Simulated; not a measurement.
Input (CAM-B3LYP/def2-TZVPD):

Input:
```yaml
crystal:
  periodic: [false, false, false]
  atoms:
    - {symbol: C, position_ang: [-2.24302844, 0.33675043, -0.14786613]}
    - {symbol: C, position_ang: [-0.96105170, -0.26758352, 0.33526853]}
    - {symbol: O, position_ang: [0.20433167, 0.52666858, -0.30556129]}
    - {symbol: C, position_ang: [1.63581688, 0.10058843, -0.14032817]}
    - {symbol: O, position_ang: [1.84975342, -0.94376257, 0.30964879]}
    - {symbol: H, position_ang: [-2.34212440, 0.27322980, -1.23087181]}
    - {symbol: H, position_ang: [-3.05674278, -0.24166963, 0.29629957]}
    - {symbol: H, position_ang: [-2.36691324, 1.36897478, 0.18465174]}
    - {symbol: H, position_ang: [-0.79075608, -0.18731429, 1.40525334]}
    - {symbol: H, position_ang: [-0.77701775, -1.27676885, -0.01761900]}
    - {symbol: H, position_ang: [2.27063122, 0.90073014, -0.52782893]}
    - {symbol: H, position_ang: [0.03982181, 1.48103801, -0.42503009]}
basis:
  gaussian:
    orbitals: def2-TZVPD
hamiltonian:
  xc: {name: CAM-B3LYP}
total_charge: 1
output: {forces: true}
```

End of the output:

```
reference -7310.56429985 eV, -268.6582827411 hartree; 20, 20 occupied and 234, 234 virtual orbitals, 1247 factors
Total energy: -7310.56429985 eV, -268.6582827411 hartree
Atom 0 at    -2.243028     0.336750    -0.147866 Å, force     0.068616    -0.036096     0.033332 eV/Å
Atom 1 at    -0.961052    -0.267584     0.335269 Å, force     0.125207     0.130996    -0.126167 eV/Å
Atom 2 at     0.204332     0.526669    -0.305561 Å, force     0.061206    -0.168302     0.159029 eV/Å
Atom 3 at     1.635817     0.100588    -0.140328 Å, force    -0.175926    -0.296954     0.113428 eV/Å
Atom 4 at     1.849753    -0.943763     0.309649 Å, force    -0.133299     0.417758    -0.171428 eV/Å
Atom 5 at    -2.342124     0.273230    -1.230872 Å, force     0.005252     0.000890     0.026265 eV/Å
Atom 6 at    -3.056743    -0.241670     0.296300 Å, force     0.030920     0.021293    -0.014411 eV/Å
Atom 7 at    -2.366913     1.368975     0.184652 Å, force     0.008153    -0.024122    -0.010062 eV/Å
Atom 8 at    -0.790756    -0.187314     1.405253 Å, force    -0.006518    -0.000218    -0.018512 eV/Å
Atom 9 at    -0.777018    -1.276769    -0.017619 Å, force    -0.005873     0.009582     0.005248 eV/Å
Atom 10 at     2.270631     0.900730    -0.527829 Å, force     0.008465    -0.007301     0.007569 eV/Å
Atom 11 at     0.039822     1.481038    -0.425030 Å, force     0.013798    -0.047527    -0.004292 eV/Å
Dipole moment:    -0.111226     0.705334    -0.160124 e Å
```

It need not be the lowest isomer of its formula.
